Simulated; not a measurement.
Nudged elastic band run: CH6BFO

Input file:

```yaml
crystal:
  periodic: [false, false, false]
  atoms:
    - { symbol: B, position_ang: [0.052734, -0.275382, 0.014303] }
    - { symbol: F, position_ang: [0.064971, -0.800422, 1.242116] }
    - { symbol: C, position_ang: [1.415584, -0.1192, -0.76189] }
    - { symbol: H, position_ang: [1.602965, -1.048405, -1.31266] }
    - { symbol: H, position_ang: [1.379368, 0.685195, -1.498962] }
    - { symbol: H, position_ang: [2.264713, 0.038767, -0.092773] }
    - { symbol: H, position_ang: [-1.019167, -0.18599, -0.517299] }
    - { symbol: O, position_ang: [-0.065552, 1.907925, 0.92399] }
    - { symbol: H, position_ang: [0.763996, 2.351515, 1.029998] }
    - { symbol: H, position_ang: [-0.384611, 1.742497, 1.800777] }
basis:
  gaussian: { orbitals: def2-SVP }
hamiltonian:
  xc: hf
neb:
  order_check: false
  images: 5
  f_tol: 0.03
  max_iterations: 60
  final_atoms:
    - { symbol: B, position_ang: [0.40289063, 0.17139084, -0.17188328] }
    - { symbol: F, position_ang: [-1.73482204, 0.97525217, 2.63598318] }
    - { symbol: C, position_ang: [1.63089252, 0.09904368, -1.15928629] }
    - { symbol: H, position_ang: [1.97701904, -0.93640731, -1.23562421] }
    - { symbol: H, position_ang: [1.31359718, 0.38727052, -2.16586758] }
    - { symbol: H, position_ang: [2.48105191, 0.72422182, -0.87424657] }
    - { symbol: H, position_ang: [-0.60578307, -0.44641511, -0.37278543] }
    - { symbol: O, position_ang: [0.40978219, 0.92643717, 0.95772334] }
    - { symbol: H, position_ang: [1.20373149, 1.41456001, 1.11858982] }
    - { symbol: H, position_ang: [-1.00335884, 0.98114621, 2.09499701] }
  initial_path:
    images:
      - { positions_ang: [[0.052734, -0.275382, 0.014303], [0.064971, -0.800422, 1.242116], [1.415584, -0.1192, -0.76189], [1.602965, -1.048405, -1.31266], [1.379368, 0.685195, -1.498962], [2.264713, 0.038767, -0.092773], [-1.019167, -0.18599, -0.517299], [-0.065552, 1.907925, 0.92399], [0.763996, 2.351515, 1.029998], [-0.384611, 1.742497, 1.800777]] }
      - { positions_ang: [[0.03092802, -0.17653257, 0.00546862], [0.02891192, -0.52771632, 1.3805831], [1.40588936, -0.08762718, -0.77021115], [1.62973919, -1.05925983, -1.19305779], [1.34800845, 0.62010117, -1.58770786], [2.23082778, 0.18777659, -0.12174768], [-1.02329055, -0.10479699, -0.55348256], [-0.00727416, 1.81777712, 0.79355362], [0.67322768, 2.11771777, 1.17581684], [-0.24196671, 1.50906023, 1.69838485]] }
      - { positions_ang: [[0.00912205, -0.07768313, -0.00336576], [-0.00714715, -0.25501063, 1.51905021], [1.39619472, -0.05605435, -0.77853229], [1.65651339, -1.07011467, -1.07345558], [1.3166489, 0.55500734, -1.67645371], [2.19694257, 0.33678618, -0.15072237], [-1.02741409, -0.02360398, -0.58966611], [0.05100368, 1.72762923, 0.66311724], [0.58245937, 1.88392054, 1.32163569], [-0.09932241, 1.27562347, 1.59599269]] }
      - { positions_ang: [[-0.01268393, 0.0211663, -0.01220014], [-0.04320623, 0.01769505, 1.65751731], [1.38650008, -0.02448153, -0.78685344], [1.68328758, -1.0809695, -0.95385337], [1.28528934, 0.48991351, -1.76519957], [2.16305735, 0.48579578, -0.17969705], [-1.03153764, 0.05758904, -0.62584967], [0.10928151, 1.63748135, 0.53268086], [0.49169105, 1.6501233, 1.46745453], [0.04332188, 1.0421867, 1.49360054]] }
      - { positions_ang: [[0.12584092, 0.07124115, -0.06542785], [-0.60707817, 0.33688076, 1.9836726], [1.46796423, 0.01669354, -0.91099772], [1.78119807, -1.03278211, -1.04777699], [1.29472529, 0.45569918, -1.89875557], [2.26905554, 0.56527112, -0.41121356], [-0.88961945, -0.11041235, -0.54149492], [0.20944841, 1.40046662, 0.67436169], [0.72903786, 1.57160221, 1.3511663], [-0.30557169, 1.02183987, 1.69406603]] }
      - { positions_ang: [[0.26436577, 0.12131599, -0.11865556], [-1.1709501, 0.65606646, 2.30982789], [1.54942837, 0.05786861, -1.035142], [1.87910855, -0.98459471, -1.1417006], [1.30416123, 0.42148485, -2.03231158], [2.37505372, 0.64474647, -0.64273006], [-0.74770126, -0.27841373, -0.45714018], [0.3096153, 1.1634519, 0.81604251], [0.96638467, 1.49308111, 1.23487806], [-0.65446527, 1.00149304, 1.89453152]] }
      - { positions_ang: [[0.40289063, 0.17139084, -0.17188328], [-1.73482204, 0.97525217, 2.63598318], [1.63089252, 0.09904368, -1.15928629], [1.97701904, -0.93640731, -1.23562421], [1.31359718, 0.38727052, -2.16586758], [2.48105191, 0.72422182, -0.87424657], [-0.60578307, -0.44641511, -0.37278543], [0.40978219, 0.92643717, 0.95772334], [1.20373149, 1.41456001, 1.11858982], [-1.00335884, 0.98114621, 2.09499701]] }
```

Run as:

```bash
$ dft run input.yaml --threads 1 --pin off --max-ram 2048MiB --backend cpu --events-out ev --progress --plain --runs-dir out
```

Output, in part (warnings, iteration lines, the closing report on the highest movable image, with atoms numbered from 0):

```
NEB end point (image 0): max|allowed force component| = 2.903e-2 eV/Å (the criterion of neb.relax_end_points is 1.000e-2)
NEB end point (image 6): max|allowed force component| = 4.779e-3 eV/Å (the criterion of neb.relax_end_points is 1.000e-2)
NEB iter   1: max|band force component| = 1.492e1 eV/Å  barrier→ = 6.3890 eV  barrier← = 6.3338 eV  Δτ_max = 0.1987 Å  (243 SCF iters)
NEB iter   2: max|band force component| = 3.840e0 eV/Å  barrier→ = 3.9631 eV  barrier← = 3.9080 eV  Δτ_max = 0.1998 Å  (178 SCF iters)
NEB iter   3: max|band force component| = 2.863e0 eV/Å  barrier→ = 2.8279 eV  barrier← = 2.7727 eV  Δτ_max = 0.1994 Å  (161 SCF iters)
NEB iter   4: max|band force component| = 2.630e0 eV/Å  barrier→ = 1.7747 eV  barrier← = 1.7195 eV  Δτ_max = 0.1993 Å  (169 SCF iters)
NEB iter   5: max|band force component| = 2.421e0 eV/Å  barrier→ = 1.5666 eV  barrier← = 1.5114 eV  Δτ_max = 0.1409 Å  (171 SCF iters)
NEB iter   6: max|band force component| = 1.787e0 eV/Å  barrier→ = 1.5495 eV  barrier← = 1.4944 eV  Δτ_max = 0.2000 Å  (165 SCF iters)
NEB iter   7: max|band force component| = 1.403e0 eV/Å  barrier→ = 1.3201 eV  barrier← = 1.2650 eV  Δτ_max = 0.1970 Å  (170 SCF iters)
NEB iter   8: max|band force component| = 1.509e0 eV/Å  barrier→ = 1.0593 eV  barrier← = 1.0042 eV  Δτ_max = 0.1001 Å  (169 SCF iters)
NEB iter   9: max|band force component| = 9.615e-1 eV/Å  barrier→ = 0.9872 eV  barrier← = 0.9321 eV  Δτ_max = 0.1000 Å  (169 SCF iters)
NEB iter  10: max|band force component| = 1.392e0 eV/Å  barrier→ = 0.8417 eV  barrier← = 0.7865 eV  CI = image 2  Δτ_max = 0.1991 Å  (167 SCF iters)
NEB iter  11: max|band force component| = 1.502e0 eV/Å  barrier→ = 1.2221 eV  barrier← = 1.1669 eV  CI = image 2  Δτ_max = 0.1975 Å  (162 SCF iters)
NEB iter  12: max|band force component| = 1.041e0 eV/Å  barrier→ = 1.4807 eV  barrier← = 1.4255 eV  CI = image 2  Δτ_max = 0.1010 Å  (168 SCF iters)
NEB iter  13: max|band force component| = 6.060e-1 eV/Å  barrier→ = 1.4467 eV  barrier← = 1.3915 eV  CI = image 2  Δτ_max = 0.1010 Å  (165 SCF iters)
NEB iter  14: max|band force component| = 6.576e-1 eV/Å  barrier→ = 1.4186 eV  barrier← = 1.3634 eV  CI = image 2  Δτ_max = 0.0503 Å  (168 SCF iters)
NEB iter  15: max|band force component| = 2.934e-1 eV/Å  barrier→ = 1.4106 eV  barrier← = 1.3554 eV  CI = image 2  Δτ_max = 0.1001 Å  (167 SCF iters)
NEB iter  16: max|band force component| = 1.625e-1 eV/Å  barrier→ = 1.3950 eV  barrier← = 1.3398 eV  CI = image 2  Δτ_max = 0.1000 Å  (163 SCF iters)
NEB iter  17: max|band force component| = 1.636e-1 eV/Å  barrier→ = 1.3839 eV  barrier← = 1.3287 eV  CI = image 2  Δτ_max = 0.1000 Å  (163 SCF iters)
NEB iter  18: max|band force component| = 4.214e-1 eV/Å  barrier→ = 1.3767 eV  barrier← = 1.3215 eV  CI = image 2  Δτ_max = 0.0503 Å  (164 SCF iters)
NEB iter  19: max|band force component| = 3.226e-1 eV/Å  barrier→ = 1.3746 eV  barrier← = 1.3194 eV  CI = image 2  Δτ_max = 0.0500 Å  (166 SCF iters)
NEB iter  20: max|band force component| = 1.408e-1 eV/Å  barrier→ = 1.3739 eV  barrier← = 1.3187 eV  CI = image 2  Δτ_max = 0.1003 Å  (165 SCF iters)
NEB iter  21: max|band force component| = 3.541e-1 eV/Å  barrier→ = 1.3737 eV  barrier← = 1.3186 eV  CI = image 2  Δτ_max = 0.0500 Å  (166 SCF iters)
NEB iter  22: max|band force component| = 1.360e-1 eV/Å  barrier→ = 1.3737 eV  barrier← = 1.3185 eV  CI = image 2  Δτ_max = 0.1002 Å  (167 SCF iters)
NEB iter  23: max|band force component| = 5.546e-2 eV/Å  barrier→ = 1.3736 eV  barrier← = 1.3184 eV  CI = image 2  Δτ_max = 0.1512 Å  (166 SCF iters)
NEB iter  24: max|band force component| = 7.829e-2 eV/Å  barrier→ = 1.3736 eV  barrier← = 1.3184 eV  CI = image 2  Δτ_max = 0.0759 Å  (166 SCF iters)
NEB iter  25: max|band force component| = 6.629e-2 eV/Å  barrier→ = 1.3736 eV  barrier← = 1.3184 eV  CI = image 2  Δτ_max = 0.0759 Å  (165 SCF iters)
NEB iter  26: max|band force component| = 5.377e-2 eV/Å  barrier→ = 1.3736 eV  barrier← = 1.3184 eV  CI = image 2  Δτ_max = 0.0759 Å  (167 SCF iters)
NEB iter  27: max|band force component| = 1.539e-1 eV/Å  barrier→ = 1.3736 eV  barrier← = 1.3184 eV  CI = image 2  Δτ_max = 0.0381 Å  (166 SCF iters)
NEB iter  28: max|band force component| = 3.045e-1 eV/Å  barrier→ = 1.3736 eV  barrier← = 1.3184 eV  CI = image 2  Δτ_max = 0.0190 Å  (166 SCF iters)
NEB iter  29: max|band force component| = 7.978e-2 eV/Å  barrier→ = 1.3736 eV  barrier← = 1.3184 eV  CI = image 2  Δτ_max = 0.0379 Å  (167 SCF iters)
NEB iter  30: max|band force component| = 3.223e-2 eV/Å  barrier→ = 1.3736 eV  barrier← = 1.3184 eV  CI = image 2  Δτ_max = 0.0759 Å  (168 SCF iters)
NEB iter  31: max|band force component| = 3.777e-2 eV/Å  barrier→ = 1.3736 eV  barrier← = 1.3184 eV  CI = image 2  Δτ_max = 0.0379 Å  (165 SCF iters)
NEB iter  32: max|band force component| = 3.840e-2 eV/Å  barrier→ = 1.3736 eV  barrier← = 1.3184 eV  CI = image 2  Δτ_max = 0.0189 Å  (167 SCF iters)
NEB iter  33: max|band force component| = 3.363e-2 eV/Å  barrier→ = 1.3736 eV  barrier← = 1.3184 eV  CI = image 2  Δτ_max = 0.0189 Å  (168 SCF iters)
NEB iter  34: max|band force component| = 3.353e-2 eV/Å  barrier→ = 1.3736 eV  barrier← = 1.3184 eV  CI = image 2  Δτ_max = 0.0379 Å  (168 SCF iters)
NEB iter  35: max|band force component| = 3.300e-2 eV/Å  barrier→ = 1.3736 eV  barrier← = 1.3184 eV  CI = image 2  Δτ_max = 0.0379 Å  (165 SCF iters)
NEB iter  36: max|band force component| = 1.466e-1 eV/Å  barrier→ = 1.3736 eV  barrier← = 1.3184 eV  CI = image 2  Δτ_max = 0.0189 Å  (166 SCF iters)
NEB iter  37: max|band force component| = 1.344e-1 eV/Å  barrier→ = 1.3736 eV  barrier← = 1.3184 eV  CI = image 2  Δτ_max = 0.0189 Å  (169 SCF iters)
NEB iter  38: max|band force component| = 3.125e-2 eV/Å  barrier→ = 1.3736 eV  barrier← = 1.3184 eV  CI = image 2  Δτ_max = 0.0379 Å  (171 SCF iters)
NEB iter  39: max|band force component| = 2.621e-2 eV/Å  barrier→ = 1.3736 eV  barrier← = 1.3184 eV  CI = image 2  Δτ_max = 0.0000 Å  (383 SCF iters)
Total energy: -6535.43154439 eV, -240.1726793819 hartree
Atom 0 at     0.030529     0.565926    -0.087513 Å, force     0.000027     0.000034    -0.000052 eV/Å
Atom 1 at    -0.512094    -0.573536     1.032649 Å, force    -0.000029    -0.000079     0.000018 eV/Å
Atom 2 at     1.390534     0.082800    -0.733847 Å, force    -0.000004     0.000002     0.000006 eV/Å
Atom 3 at     2.137179    -0.215180     0.008755 Å, force    -0.000001     0.000002    -0.000001 eV/Å
Atom 4 at     1.222333    -0.768661    -1.396217 Å, force    -0.000002    -0.000001     0.000002 eV/Å
Atom 5 at     1.820148     0.883464    -1.344490 Å, force    -0.000002    -0.000001    -0.000001 eV/Å
Atom 6 at    -0.925557     0.840744    -0.750037 Å, force     0.000001    -0.000000     0.000006 eV/Å
Atom 7 at     0.145785     1.447141     1.140379 Å, force    -0.000009    -0.000006     0.000007 eV/Å
Atom 8 at     1.035230     1.638116     1.402732 Å, force     0.000000    -0.000004     0.000004 eV/Å
Atom 9 at    -0.269087     0.395686     1.555189 Å, force     0.000017     0.000053     0.000012 eV/Å
Dipole moment:     0.445029     0.262815     0.230112 e Å
```

The run converged. Neighbouring images differ by up to 1.3 eV, so the band resolves the path poorly. A vibrational analysis at the climbing image gives one clearly imaginary mode, 1528i cm⁻¹: a first-order saddle point. The orbitals stay closed-shell, which can raise the energy where a bond breaks towards radicals; this wasn't checked here.

Final band (atoms are numbered from 1 in the order of the input):

```csv
image,path coordinate (Å),energy (eV),B1–F2 (Å),O8–H10 (Å),B1–O8 (Å)
0,0.00,0.00,1.34,0.95,2.37
1,2.33,0.03,1.33,0.95,2.64
2,4.65,1.37,1.69,1.20,1.52
3,6.04,0.14,2.96,1.90,1.36
4,7.42,0.09,3.45,1.83,1.36
5,8.81,0.09,3.57,1.82,1.36
6,10.20,0.06,3.62,1.81,1.36
```

Time of the run: 2.7 min on 1 thread of Intel(R) Xeon(R) 6975P-C (Granite Rapids), on a shared host, peak memory 0.16 GiB.
